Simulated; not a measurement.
All-electron atom: Nd V in [Xe] 4f2. Calculated with a radial shooting solver on a logarithmic mesh with Libxc functionals: scalar-relativistic Kohn-Sham, RPBE, spin-polarised, spherical densities, point nucleus; open shells are filled with parallel spins first (spin-orbit coupling, left out, can overturn this in heavy ions).

Unscreened Slater integrals over Kohn-Sham orbitals (eV). They are taken over the spin-up orbitals.

| integral | value |
|---|---|
| F0(4f,4f) | 27.936 |
| F2(4f,4f) | 13.395 |
| F4(4f,4f) | 8.4262 |
| F6(4f,4f) | 6.0680 |
| F0(4f,5p) | 18.470 |
| F2(4f,5p) | 6.6974 |
| G2(4f,5p) | 3.4359 |
| G4(4f,5p) | 2.7028 |
| F0(4f,5s) | 20.266 |
| G3(4f,5s) | 3.9295 |
| F0(4f,4d) | 30.970 |
| F2(4f,4d) | 14.941 |
| F4(4f,4d) | 9.5573 |
| G1(4f,4d) | 17.651 |
| G3(4f,4d) | 11.086 |
| G5(4f,4d) | 7.8402 |
| F0(5p,5p) | 15.548 |
| F2(5p,5p) | 8.4580 |
| F0(5p,5s) | 16.427 |
| G1(5p,5s) | 11.121 |
| F0(5p,4d) | 19.277 |
| F2(5p,4d) | 5.7094 |
| G1(5p,4d) | 1.6239 |
| G3(5p,4d) | 1.5940 |
| F0(5s,5s) | 17.530 |
| F0(5s,4d) | 21.330 |
| G2(5s,4d) | 2.3611 |
| F0(4d,4d) | 35.128 |
| F2(4d,4d) | 17.908 |
| F4(4d,4d) | 11.995 |

Derived for the open shells (J is the average intra-shell exchange parameter used in DFT+U). 4f: F4/F2 = 0.629, F6/F2 = 0.453, J = (286 F2 + 195 F4 + 250 F6)/6435 = 1.086 eV.

Time and hardware: the run behind this took 0.35 s (wall time) on one thread (processor not recorded).
